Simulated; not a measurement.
`C[CH2][Ga]1[O][SiH2]1` + `NBN` → `CCNBN` + `[O]1[SiH2][GaH]1`  (substitution at a C–Ga bond)

Computed with an electronic-structure code on PBE0-D4/def2-TZVP structures; ΔE is electronic, products minus reactants. CCSD(T)/CBS adds triple-zeta CCSD(T) − MP2 to the extrapolated MP2 energy (def2 sets, frozen cores). Functionals use def2-TZVPP. B3LYP here is the variant with VWN-RPA as its local correlation; programs differ in this. For Ga outer-core shells are correlated without core-valence functions, which leaves a few kJ/mol of doubt a bond. Scalar relativity is left out up to krypton. Each species was taken in one conformer, which may not be the lowest.

```json
{"level": "PBE-D4", "ΔE (kJ/mol)": "59.3", "difference from CCSD(T)/CBS": "-6.3"}
{"level": "r2SCAN-D4", "ΔE (kJ/mol)": "60.5", "difference from CCSD(T)/CBS": "-5.1"}
{"level": "PBE0-D4", "ΔE (kJ/mol)": "57.9", "difference from CCSD(T)/CBS": "-7.7"}
{"level": "B3LYP-D4", "ΔE (kJ/mol)": "58.1", "difference from CCSD(T)/CBS": "-7.5"}
{"level": "ωB97M-V", "ΔE (kJ/mol)": "56.1", "difference from CCSD(T)/CBS": "-9.5"}
{"level": "PBE", "ΔE (kJ/mol)": "58.5", "difference from CCSD(T)/CBS": "-7.1"}
{"level": "r2SCAN", "ΔE (kJ/mol)": "60.4", "difference from CCSD(T)/CBS": "-5.2"}
{"level": "MP2/def2-TZVPP", "ΔE (kJ/mol)": "66.3", "difference from CCSD(T)/CBS": "0.7"}
{"level": "SCS-MP2/def2-TZVPP", "ΔE (kJ/mol)": "60.6", "difference from CCSD(T)/CBS": "-5.0"}
{"level": "CCSD/def2-TZVPP", "ΔE (kJ/mol)": "57.8", "difference from CCSD(T)/CBS": "-7.8"}
{"level": "HF/def2-QZVPP", "ΔE (kJ/mol)": "44.7", "difference from CCSD(T)/CBS": "-20.9"}
{"level": "MP2/def2-QZVPP", "ΔE (kJ/mol)": "69.3", "difference from CCSD(T)/CBS": "3.7"}
{"level": "SCS-MP2/def2-QZVPP", "ΔE (kJ/mol)": "63.1", "difference from CCSD(T)/CBS": "-2.5"}
{"level": "HF/CBS(def2)", "ΔE (kJ/mol)": "44.5", "difference from CCSD(T)/CBS": "-21.1"}
{"level": "MP2/CBS(def2)", "ΔE (kJ/mol)": "72.4", "difference from CCSD(T)/CBS": "6.8"}
{"level": "CCSD/CBS(def2)", "ΔE (kJ/mol)": "63.9", "difference from CCSD(T)/CBS": "-1.7"}
{"level": "CCSD(T)/CBS", "ΔE (kJ/mol)": "65.6", "difference from CCSD(T)/CBS": "0"}
```

Largest T1 diagnostic among the species: 0.017.

In def2-TZVPP, CCSD(T) changes the Hartree–Fock value by +13.2 kJ/mol (the triples alone add +1.7 kJ/mol) and MP2 changes it by +20.1 kJ/mol.

CCSD(T)/CBS has its own doubt, a few kJ/mol and more with outer-core shells, so smaller differences from it don't rank the levels.

Wall times of runs on species here (6 to 14 atoms): PBE-D4/def2-TZVPP single point (4 runs), 1.7 to 3.7 s each on 2 to 4 threads; B3LYP-D4/def2-TZVPP single point (4 runs), 2.8 to 8 s each on 2 to 4 threads; B97M-V/def2-TZVPP single point (2 runs), 5 to 6 s each on 2 threads; wB97M-V/def2-TZVPP single point (4 runs), 8 to 19 s each on 2 to 4 threads; MP2/def2-QZVPP single point (4 runs), 12 to 44 s each on 2 to 4 threads; CCSD(T)/def2-TZVPP single point (4 runs), 20 s to 6.7 min each on 2 to 4 threads. They ran on various Arm Neoverse and Intel Xeon processors (where recorded). Some hosts were shared, so the times are rough. The program was a development build.
